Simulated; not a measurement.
A nudged elastic band was laid between two geometries of AlClH$_{4}$OS (8 atoms, charge 0, multiplicity 1).

All numbers below come from RKS B3LYP-D4/6-31G*.

```
movable images  : 7
climbing image  : yes
spring          : 5.0 eV/Å²
optimiser       : quadratic models (default)
start path      : through a guess of the saddle point
force threshold : 0.03 eV/Å
iteration limit : 50
end points      : relaxed
```

Initial state:

```xyz
8
Properties=species:S:1:pos:R:3
Al -0.044 -0.020 0.111
Cl 0.111 -1.019 2.013
O 1.350 -0.078 -0.894
H 2.118 -0.591 -0.615
H -1.475 0.141 -0.523
S 0.196 2.409 0.976
H 1.285 2.219 1.749
H -0.658 2.338 2.018
```

Final state:

```xyz
8
Properties=species:S:1:pos:R:3
Al 0.083 0.607 -0.132
Cl -0.524 -0.479 2.482
O 1.664 0.007 -0.404
H 1.809 -0.838 -0.846
H -1.229 0.031 -0.787
S 0.066 2.609 0.841
H 1.411 2.665 0.966
H -0.398 0.797 2.715
```

(1) Which bonds break or form, and what moves?

(2) What energy profile does the band end with?

(3) What is the geometry of the highest image?

(4) What are the harmonic wavenumbers there?

Answers

(1) Bonds broken: Al1–Cl2, S6–H8. Bonds formed: Cl2–H8. AlClH4OS becomes AlH3OS + ClH.

(2) The forces met the threshold. The highest image is number 7 of 0 to 8, 0.98 eV above the first end and 0.05 eV above the last; the last end lies 0.93 eV above the first. A vibrational analysis at the climbing image gives one clearly imaginary mode, 277i cm⁻¹: a first-order saddle point. The orbitals stay closed-shell, which can raise the energy where a bond breaks towards radicals; this wasn't checked here.

```json
{"image": "0", "path coordinate (Å)": "0.00", "energy (eV)": "0.00", "Al1–Cl2 (Å)": "2.15", "S6–H8 (Å)": "1.35", "Cl2–H8 (Å)": "3.44"}
{"image": "1", "path coordinate (Å)": "0.44", "energy (eV)": "0.01", "Al1–Cl2 (Å)": "2.15", "S6–H8 (Å)": "1.35", "Cl2–H8 (Å)": "3.34"}
{"image": "2", "path coordinate (Å)": "0.88", "energy (eV)": "0.02", "Al1–Cl2 (Å)": "2.15", "S6–H8 (Å)": "1.35", "Cl2–H8 (Å)": "3.28"}
{"image": "3", "path coordinate (Å)": "1.32", "energy (eV)": "0.02", "Al1–Cl2 (Å)": "2.15", "S6–H8 (Å)": "1.35", "Cl2–H8 (Å)": "3.23"}
{"image": "4", "path coordinate (Å)": "1.77", "energy (eV)": "0.03", "Al1–Cl2 (Å)": "2.16", "S6–H8 (Å)": "1.35", "Cl2–H8 (Å)": "2.90"}
{"image": "5", "path coordinate (Å)": "2.21", "energy (eV)": "0.17", "Al1–Cl2 (Å)": "2.19", "S6–H8 (Å)": "1.36", "Cl2–H8 (Å)": "2.36"}
{"image": "6", "path coordinate (Å)": "2.65", "energy (eV)": "0.62", "Al1–Cl2 (Å)": "2.32", "S6–H8 (Å)": "1.50", "Cl2–H8 (Å)": "1.85"}
{"image": "7", "path coordinate (Å)": "3.09", "energy (eV)": "0.98", "Al1–Cl2 (Å)": "2.54", "S6–H8 (Å)": "1.93", "Cl2–H8 (Å)": "1.42"}
{"image": "8", "path coordinate (Å)": "3.79", "energy (eV)": "0.93", "Al1–Cl2 (Å)": "2.89", "S6–H8 (Å)": "2.65", "Cl2–H8 (Å)": "1.30"}
```

(3) 
```xyz
8
Properties=species:S:1:pos:R:3:forces:R:3
Al 0.007 0.452 0.007 0.00 0.00 0.00
Cl -0.397 -0.380 2.368 0.00 0.00 0.00
O 1.618 0.040 -0.402 0.00 0.00 0.00
H 1.833 -0.787 -0.849 0.00 0.00 0.00
H -1.301 0.001 -0.741 0.00 0.00 0.00
S 0.009 2.506 1.036 0.00 0.00 0.00
H 1.356 2.537 1.156 0.00 0.00 0.00
H -0.242 1.032 2.262 0.00 0.00 0.00
```

(4) 277i, 139, 162, 230, 246, 304, 412, 477, 565, 623, 651, 707, 796, 864, 1462, 1990, 2674, 3846 cm⁻¹.

Run time: 8.6 min on 1 thread of Arm Neoverse V1, on a shared host, peak memory 0.16 GiB.
